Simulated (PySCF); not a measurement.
Isomers of C7H13P, one conformer each; single-point electronic energies without zero-point terms and without any empirical dispersion term.

Level: PBE0/pcSseg-1 in PySCF, non-relativistic, each on one gas-phase PBE0-D3(BJ)/def2-SVP geometry that isn't relaxed in the solvent. The solvent is an IEF-PCM continuum (cavity from Bondi-type radii × 1.2). Specific hydrogen bonds and non-electrostatic terms are outside this model.

```json
{"isomer": "`CC(C)P1CC=CC1`", "relative energy, gas (kcal/mol)": "0.0", "dipole (D)": "1.25"}
{"isomer": "`C=CPC1CCCC1`", "relative energy, gas (kcal/mol)": "11.0", "dipole (D)": "1.37"}
{"isomer": "`CC#CP(C)C(C)C`", "relative energy, gas (kcal/mol)": "26.1", "dipole (D)": "1.62"}
{"isomer": "`C=[P@@]1(CCC)C=C1C`", "relative energy, gas (kcal/mol)": "67.7", "dipole (D)": "2.58"}
```

How do the relative energies look in water (ε = 78.36)?

```csv
isomer,"relative energy, solvent (kcal/mol)",E(solvent) − E(gas) (kcal/mol),dipole in solvent (D)
`CC(C)P1CC=CC1`,0.0,-3.2,1.80
`C=CPC1CCCC1`,11.3,-2.9,1.83
`CC#CP(C)C(C)C`,24.9,-4.4,2.21
`C=[P@@]1(CCC)C=C1C`,65.8,-5.2,3.80
```

The order is unchanged. Conformers: `[CH3:1][CH:2]([CH3:3])[P:4]1[CH2:5][CH:6]=[CH:7][CH2:8]1` with C1–C2–P4–C5 -73°, C2–P4–C5–C6 -86°, P4–C5–C6–C7 -11°, C6–C7–C8–P4 11°, C2–P4–C8–C7 86°; `[CH2:1]=[CH:2][PH:3][CH:4]1[CH2:5][CH2:6][CH2:7][CH2:8]1` with C1–C2–P3–C4 113°, C2–P3–C4–C5 -172°, P3–C4–C5–C6 -164°, C4–C5–C6–C7 32°, C5–C6–C7–C8 -9°, C6–C7–C8–C4 -17°; `[CH3:1][C:2]#[C:3][P:4]([CH3:5])[CH:6]([CH3:7])[CH3:8]` with C3–P4–C6–C7 171°; `[CH2:1]=[P@@:2]1([CH2:3][CH2:4][CH3:5])[CH:6]=[C:7]1[CH3:8]` with C1–P2–C3–C4 115°, P2–C3–C4–C5 -64°. `C=[P@@]1(CCC)C=C1C` gains most from the continuum, and it has the largest gas-phase dipole. The gains span 2.3 kcal/mol, the gas-phase energies 67.7 kcal/mol.

Timing: 8 timed runs behind this (PBE0/pcSseg-1 NMR shielding; inputs of 21 atoms) took 26 to 71 s of wall time each (median 37 s), on one thread of various AMD EPYC, Arm Neoverse and Intel Xeon processors. The hosts were shared, so the times are rough.
